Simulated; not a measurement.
Starting geometry of a relaxation: [Hf(OH)4]+, multiplicity 2.

```xyz
9

Hf     0.0093    -0.2054    -0.0444
O      1.5356    -0.4610    -1.1228
H      2.1901     0.3014    -1.1481
O      0.4403     0.0112     1.7635
H      0.3209     0.9652     2.0537
O     -0.6307     1.4169    -0.5961
H     -1.0736     1.3790    -1.4263
O     -1.2786    -1.4939    -0.1504
H     -1.5133    -1.9134     0.6709
```
Charge +1, spin multiplicity 2.

**Question.** Describe the outcome of relaxing it with PBE0/def2-TZVP with def2 ECPs, unrestricted.

**Answer.** After 17 energy evaluations the energy has fallen by 219.6 kJ/mol and it keeps its four Hf–O and four O–H bonds, and the centre is four-coordinate with largest angles of 119° and 117°. Two of the oxygens draw together, and the Hf–O–H angles open, so the hydroxyl hydrogens, which are not bonded to Hf, move away from it: Hf1–H3 (2.50 → 2.81 Å), Hf1–H5 (2.42 → 2.83 Å), Hf1–H7 (2.36 → 2.81 Å), Hf1–H9 (2.40 → 2.83 Å). The end point (C2): minimum.

Final geometry:
```xyz
9

Hf    -0.1017    -0.1512     0.2827
O      1.2711    -0.1603    -1.2151
H      2.0382     0.3794    -1.4560
O      0.4643     0.4846     1.9597
H      0.6632     0.7151     2.8674
O     -0.4645     1.3598    -1.0262
H     -0.8223     1.4292    -1.9234
O     -1.2435    -1.6436     0.2059
H     -1.8047    -2.4129     0.3050
```

No other multiplicity that converged ends lower. At the end point <S²> = 0.77. Spin–orbit coupling is left out, which matters for heavy atoms. Bonds are judged by distance (1.2 times the sum of covalent radii, 1.32 for bridging hydrogen, 1.5 where pieces are held stiffly; atoms across a flat four-ring of two O, N, S or halogen bridges, and doubly bridged s-block atoms, are not joined).
